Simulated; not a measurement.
System: C3H7F, charge 0, singlet. C3H7F (SMILES CCCF).
B3LYP-D3(BJ)/def2-TZVP minimum from the program:
```
C
H 1 1.0935
H 1 1.0951 2 106.65
C 1 1.5122 2 108.61 3 -115.47
H 4 1.0922 1 111.64 2 58.60
H 4 1.0936 5 109.20 1 -123.78
F 4 1.4010 5 107.07 6 -115.46
C 1 1.5260 2 110.34 3 119.82
H 8 1.0902 1 110.82 2 62.56
H 8 1.0909 9 108.05 1 121.89
H 8 1.0927 9 107.88 10 116.36
```

Total energies in cc-pVDZ, 26 correlated electrons, 4 frozen orbitals. UHF or UKS for unpaired electrons; spin-orbit terms are left out. Correlated methods leave the cores frozen. No relativity.

| method | program | energy (Eh) | minus CCSDT(Q) (mEh) |
|---|---|---|---|
| HF | unnamed code | -217.12759 | 684.62 |
| MP2 | unnamed code | -217.74624 | 65.97 |
| CCSD | unnamed code | -217.79408 | 18.13 |
| CCSD(T) | unnamed code | -217.81021 | 2.00 |
| CCSDT(Q) | unnamed code | -217.81221 | 0.00 |
